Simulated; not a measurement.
A set of 12 reactions (redistribution), with CCSD(T)/CBS values in kJ/mol:

| reaction | ΔE |
| --- | --- |
| `CO[SiH](S)Cl` + `CO[SiH](Cl)SC` → `CO[Si](S)(Cl)Cl` + `CO[SiH2]SC` | 3.2 |
| `C[NH][SnH]([Cl])[O]C` + `Cl[CH2][AlH][Cl]` → `C[NH][SnH]([Cl])[Cl]` + `C[O][AlH][CH2]Cl` | -31.9 |
| `COB(F)OC` + `F[SiH](F)S` → `COB(F)F` + `CO[SiH](F)S` | 26.2 |
| `[NH2][Ga]([F])[O][SiH3]` + `[NH2][GeH2][F]` → `[NH2][Ga]([NH2])[F]` + `[F][GeH2][O][SiH3]` | 0.5 |
| `[BH2][GeH2][CH2][SiH3]` + `BC(=C)Br` → `[BH2][GeH2][Br]` + `BC(=C)C[SiH3]` | -100.3 |
| `B[SiH2][SiH](N)F` + `BCBr` → `B[SiH2]CBr` + `B[SiH](N)F` | 56.6 |
| `O[SiH](F)O[SiH2]Cl` + `C[Te][SiH2]O` → `C[Te][SiH](O)F` + `O[SiH2]O[SiH2]Cl` | 14.6 |
| `[GaH2][NH][SiH2][SiH2][GeH3]` + `OBS` → `S[SiH2][SiH2][GeH3]` + `OB[NH][GaH2]` | -29.8 |
| `[BH2][GaH][F]` + `O=COC(F)[SiH3]` → `BC(F)OC=O` + `[F][GaH][SiH3]` | -45.1 |
| `B[SiH2][SiH](N)F` + `OBOCF` → `B[SiH2]BO` + `N[SiH](F)OCF` | 37.7 |
| `[GeH3][TeH]` + `C=CN([SiH3])[SiH2]Cl` → `C=C[N]([GeH3])[SiH2]Cl` + `[SiH3][TeH]` | 30.5 |
| `CB(N)[SiH3]` + `[SiH3]O[SiH2][SiH3]` → `CB(N)O[SiH3]` + `[SiH3][SiH2][SiH3]` | -47.1 |

Computed with an electronic-structure code on PBE0-D4/def2-TZVP structures; ΔE is electronic, products minus reactants. CCSD(T)/CBS adds triple-zeta CCSD(T) − MP2 to the extrapolated MP2 energy (def2 sets, frozen cores). Functionals use def2-TZVPP. B3LYP here is the variant with VWN-RPA as its local correlation; programs differ in this. Elements past krypton have def2 core potentials. For Br, Ga, Ge, Sn, Te outer-core shells are correlated without core-valence functions, which leaves a few kJ/mol of doubt a bond. Scalar relativity is left out up to krypton. Each species was taken in one conformer, which may not be the lowest. Close contacts that the SMILES don't draw, and that count in the energies: Al···Cl 2.46 Å in `Cl[CH2][AlH][Cl]`; Cl···Al 2.55 Å in `C[O][AlH][CH2]Cl`; Br···B 2.32 Å in `BCBr`; Ga···O 2.21 Å in `OB[NH][GaH2]`.

Problem. Give the mean, mean absolute and largest difference (level minus CCSD(T)/CBS, kJ/mol) for: PBE-D4, PBE0-D4, B3LYP-D4, ωB97X-V, ωB97M-V, PBE, B3LYP, HF/def2-TZVPP, CCSD(T)/def2-TZVPP, HF/def2-QZVPP, SCS-MP2/def2-QZVPP, HF/CBS(def2), MP2/CBS(def2), CCSD/CBS(def2). (Estimate.)

Solution. Computed: 
```json
{"level": "PBE-D4", "mean": "1.1", "mean absolute": "6.1", "largest": "20.8"}
{"level": "PBE0-D4", "mean": "-0.5", "mean absolute": "5.4", "largest": "13.3"}
{"level": "B3LYP-D4", "mean": "-0.5", "mean absolute": "3.9", "largest": "-9.8"}
{"level": "ωB97X-V", "mean": "-1.4", "mean absolute": "2.7", "largest": "-6.8"}
{"level": "ωB97M-V", "mean": "-1.0", "mean absolute": "2.8", "largest": "-6.6"}
{"level": "PBE", "mean": "0.4", "mean absolute": "5.4", "largest": "18.6"}
{"level": "B3LYP", "mean": "-1.8", "mean absolute": "4.0", "largest": "-10.9"}
{"level": "HF/def2-TZVPP", "mean": "-6.5", "mean absolute": "9.7", "largest": "-30.9"}
{"level": "CCSD(T)/def2-TZVPP", "mean": "-0.1", "mean absolute": "1.1", "largest": "3.6"}
{"level": "HF/def2-QZVPP", "mean": "-6.4", "mean absolute": "10.0", "largest": "-31.3"}
{"level": "SCS-MP2/def2-QZVPP", "mean": "-0.7", "mean absolute": "2.4", "largest": "-7.5"}
{"level": "HF/CBS(def2)", "mean": "-6.4", "mean absolute": "10.0", "largest": "-31.3"}
{"level": "MP2/CBS(def2)", "mean": "0.2", "mean absolute": "0.8", "largest": "2.2"}
{"level": "CCSD/CBS(def2)", "mean": "-1.1", "mean absolute": "1.7", "largest": "-6.6"}
```

The largest T1 diagnostic in the set is 0.016, for `B[SiH2]BO` (customary mark 0.02).

CCSD(T)/CBS is a level of theory with its own doubt, and the functionals carry their triple-zeta basis error, so these figures describe this set and don't rank the functionals.

Wall-clock times of runs on species here (6 to 15 atoms): PBE-D4/def2-TZVPP single point (47 runs), 0.85 to 11 s each on 2 to 4 threads, plus one NVIDIA H100 GPU for 7 of the runs; B3LYP-D4/def2-TZVPP single point (47 runs), 1.1 to 13 s each on 2 to 4 threads, plus one NVIDIA H100 GPU for 7 of the runs; wB97X-V/def2-TZVPP single point (47 runs), 2.2 to 18 s each on 2 to 4 threads, plus one NVIDIA H100 GPU for 7 of the runs; wB97M-V/def2-TZVPP single point (47 runs), 2.9 to 22 s each on 2 to 4 threads, plus one NVIDIA H100 GPU for 7 of the runs; PBE0-D4/def2-TZVP relaxation (47 runs), 6 s to 3.1 min each on 2 to 4 threads, plus one NVIDIA H100 GPU for 8 of the runs; PBE0-D4/def2-TZVP vibrational analysis (33 runs), 20 s to 4.3 min each on 2 to 4 threads, plus one NVIDIA H100 GPU for 3 of the runs. They ran on various AMD EPYC, Arm Neoverse and Intel Xeon processors (where recorded). Some hosts and some GPUs were shared, and the program was a development build.
